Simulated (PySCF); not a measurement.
Isomers of C5H10ClFSi, mass 152.022 u with the commonest isotopes. Method: PBE0/pcSseg-1 in PySCF (dipole) on a GFN2-xTB geometry, gas phase. One conformer each, none proved a minimum here; rigid rotors.

Question: Order these by rotational constant A, largest first.
A. `[CH2:1]=[CH:2][SiH2:3][C@@:4]([CH3:5])([Cl:6])[CH2:7][F:8]` with C1–C2–Si3–C4 117°, C2–Si3–C4–C5 -58°, Si3–C4–C7–F8 56°
B. `[CH2:1]=[C:2]([CH3:3])[SiH2:4][C@@H:5]([F:6])[CH2:7][Cl:8]` with C1–C2–Si4–C5 5°, C2–Si4–C5–F6 49°, Si4–C5–C7–Cl8 55°
C. `[CH2:1]=[C:2]([CH3:3])[CH2:4][SiH2:5][C@@H:6]([F:7])[Cl:8]` with C1–C2–C4–Si5 102°, C2–C4–Si5–C6 -52°, C4–Si5–C6–F7 171°
D. `[F:1][C@H:2]([Cl:3])[SiH2:4][CH2:5][CH:6]1[CH2:7][CH2:8]1` with F1–C2–Si4–C5 63°, C2–Si4–C5–C6 -172°, Si4–C5–C6–C7 -83°
E. `[CH3:1][CH2:2]/[C:3]([Cl:4])=[CH:5]\[SiH2:6][CH2:7][F:8]` with C1–C2–C3–Cl4 69°, C3–C5–Si6–C7 71°, C5–Si6–C7–F8 -73°

Answer: D (2694 MHz), B (2504 MHz), E (2063 MHz), C (1994 MHz), A (1749 MHz).

Question: Order these by rotational constant C, largest first.
A. `[CH2:1]=[CH:2][SiH2:3][C@@:4]([CH3:5])([Cl:6])[CH2:7][F:8]` with C1–C2–Si3–C4 117°, C2–Si3–C4–C5 -58°, Si3–C4–C7–F8 56°
B. `[CH2:1]=[C:2]([CH3:3])[SiH2:4][C@@H:5]([F:6])[CH2:7][Cl:8]` with C1–C2–Si4–C5 5°, C2–Si4–C5–F6 49°, Si4–C5–C7–Cl8 55°
C. `[CH3:1][CH2:2]/[C:3]([Cl:4])=[CH:5]\[SiH2:6][CH2:7][F:8]` with C1–C2–C3–Cl4 69°, C3–C5–Si6–C7 71°, C5–Si6–C7–F8 -73°
D. `[CH2:1]=[C:2]([CH3:3])[CH2:4][SiH2:5][C@@H:6]([F:7])[Cl:8]` with C1–C2–C4–Si5 102°, C2–C4–Si5–C6 -52°, C4–Si5–C6–F7 171°

Answer: A (799.5 MHz), D (743.0 MHz), C (635.2 MHz), B (593.4 MHz).

Question: Order these by rotational constant B, smallest first.
A. `[CH2:1]=[CH:2][CH2:3][CH2:4][SiH2:5][C@@H:6]([F:7])[Cl:8]` with C1–C2–C3–C4 -117°, C2–C3–C4–Si5 63°, C3–C4–Si5–C6 59°, C4–Si5–C6–F7 -69°
B. `[CH2:1]=[CH:2][SiH2:3][C@@:4]([CH3:5])([Cl:6])[CH2:7][F:8]` with C1–C2–Si3–C4 117°, C2–Si3–C4–C5 -58°, Si3–C4–C7–F8 56°
C. `[CH2:1]=[C:2]([CH3:3])[CH2:4][SiH2:5][C@@H:6]([F:7])[Cl:8]` with C1–C2–C4–Si5 102°, C2–C4–Si5–C6 -52°, C4–Si5–C6–F7 171°
D. `[F:1][C@H:2]([Cl:3])[SiH2:4][CH2:5][CH:6]1[CH2:7][CH2:8]1` with F1–C2–Si4–C5 63°, C2–Si4–C5–C6 -172°, Si4–C5–C6–C7 -83°
E. `[CH3:1][CH2:2]/[C:3]([Cl:4])=[CH:5]\[SiH2:6][CH2:7][F:8]` with C1–C2–C3–Cl4 69°, C3–C5–Si6–C7 71°, C5–Si6–C7–F8 -73°
F. `[CH2:1]=[C:2]([CH3:3])[SiH2:4][C@@H:5]([F:6])[CH2:7][Cl:8]` with C1–C2–Si4–C5 5°, C2–Si4–C5–F6 49°, Si4–C5–C7–Cl8 55°

Answer: D (621.8 MHz), F (722.5 MHz), E (810.4 MHz), C (842.2 MHz), A (872.0 MHz), B (1009 MHz).

```json
{"SMILES": "C=C[SiH2][C@@](C)(Cl)CF", "point group": "C1", "Ia (u·Å²)": "288.93", "Ib (u·Å²)": "500.92", "Ic (u·Å²)": "632.12", "κ": "-0.56", "μa (D)": "0.79", "μb (D)": "0.12", "μc (D)": "0.74"}
{"SMILES": "C=C(C)C[SiH2][C@@H](F)Cl", "point group": "C1", "Ia (u·Å²)": "253.44", "Ib (u·Å²)": "600.04", "Ic (u·Å²)": "680.22", "κ": "-0.84", "μa (D)": "2.72", "μb (D)": "0.65", "μc (D)": "0.32"}
{"SMILES": "C=C(C)[SiH2][C@@H](F)CCl", "point group": "C1", "Ia (u·Å²)": "201.84", "Ib (u·Å²)": "699.53", "Ic (u·Å²)": "851.62", "κ": "-0.86", "μa (D)": "0.63", "μb (D)": "0.06", "μc (D)": "0.15"}
{"SMILES": "F[C@H](Cl)[SiH2]CC1CC1", "point group": "C1", "Ia (u·Å²)": "187.62", "Ib (u·Å²)": "812.72", "Ic (u·Å²)": "864.85", "κ": "-0.96", "μa (D)": "1.55", "μb (D)": "0.79", "μc (D)": "1.16"}
{"SMILES": "CC/C(Cl)=C\\[SiH2]CF", "point group": "C1", "Ia (u·Å²)": "245.01", "Ib (u·Å²)": "623.62", "Ic (u·Å²)": "795.60", "κ": "-0.75", "μa (D)": "1.33", "μb (D)": "0.68", "μc (D)": "0.09"}
{"SMILES": "C=CCC[SiH2][C@@H](F)Cl", "point group": "C1", "Ia (u·Å²)": "249.35", "Ib (u·Å²)": "579.54", "Ic (u·Å²)": "632.17", "κ": "-0.88", "μa (D)": "0.76", "μb (D)": "1.27", "μc (D)": "1.19"}
```

Run times: 6 timed runs behind this (PBE0/pcSseg-1 NMR shielding; inputs of 18 atoms) took 33 to 67 s of wall time each (median 38 s), on one thread of various Arm Neoverse processors. The hosts were shared, so the times are rough.
